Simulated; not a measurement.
Reactions of `O[SiH2][SiH]([SiH3])S`.

Computed with an electronic-structure code on PBE0-D4/def2-TZVP structures; ΔE is electronic, products minus reactants. CCSD(T)/CBS is the MP2 limit (def2-TZVPP, def2-QZVPP) plus CCSD(T) − MP2 in def2-TZVPP, frozen cores. This one scheme is used for every species. DFT in def2-TZVPP. B3LYP here is the variant with VWN-RPA as its local correlation; programs differ in this. For Br outer-core shells are correlated without core-valence functions, which leaves a few kJ/mol of doubt a bond. Scalar relativity is left out up to krypton. One conformer a species, not always the lowest.

| reaction | B2PLYP (kcal/mol) | B3LYP-D4 (kcal/mol) |
| --- | --- | --- |
| `O[SiH2][SiH]([SiH3])S` + `C[SiH](O)F` → `C[SiH](F)O[SiH2]O` + `[SiH3][SiH2]S` | -32.4 | -30.9 |
| `O[SiH2][SiH]([SiH3])S` + H₂ → `O[SiH2][SiH2]S` + SiH₄ | -5.3 | -3.2 |
| `O[SiH2][SiH]([SiH3])S` + `N[SiH](F)Br` → `F[SiH](Br)N[SiH3]` + `O[SiH2][SiH2]S` | -11.8 | -10.5 |
| `O[SiH2][SiH]([SiH3])S` + `C=C(O)F` → `O[SiH]([SiH3])S` + `C=C(F)[SiH2]O` | -32.1 | -29.9 |
| `O[SiH2][SiH]([SiH3])S` → `O[SiH2][SiH3]` + `[SiH]S` | 37.9 | 39.8 |
| `O[SiH2][SiH]([SiH3])S` + `N[Si](O)(Cl)Cl` → `O[SiH2]N[Si](O)(Cl)Cl` + `[SiH3][SiH2]S` | -18.8 | -17.9 |
| `O[SiH2][SiH]([SiH3])S` → `O[SiH]` + `[SiH3][SiH2]S` | 41.6 | 43.6 |
| `O[SiH2][SiH]([SiH3])S` + `OC(O)F` → `O[SiH2][SiH2]S` + `OC(O)(F)[SiH3]` | 9.3 | 9.7 |
| `O[SiH2][SiH]([SiH3])S` + `O=C1C[SiH]1O` → `O[SiH2][SiH](O)S` + `O=C1C[SiH]1[SiH3]` | -3.2 | -2.8 |
| `O[SiH2][SiH]([SiH3])S` + H₂ → `[SiH3][SiH2]S` + `O[SiH3]` | -6.0 | -3.0 |

Q: Give the CCSD(T)/CBS values in the same order. (Best estimate.)

A: the program gave: -31.3, -2.9, -11.1, -32.2, 41.5, -18.4, 44.5, 9.9, -2.9, -3.6 kcal/mol.

Largest T1 diagnostic: 0.017, for `O=C1C[SiH]1[SiH3]`.

Wall-clock times of runs on species here (2 to 13 atoms): PBE0-D4/def2-TZVPP single point (23 runs), 0.05 to 6 s each on 2 to 4 threads, plus one NVIDIA H100 GPU for 2 of the runs; PBE0-D4/def2-TZVP vibrational analysis (15 runs), 0.15 s to 2.9 min each on 2 to 4 threads. They ran on various AMD EPYC and Arm Neoverse processors (where recorded). Some hosts and some GPUs were shared, so the times are rough. The program was a development build.
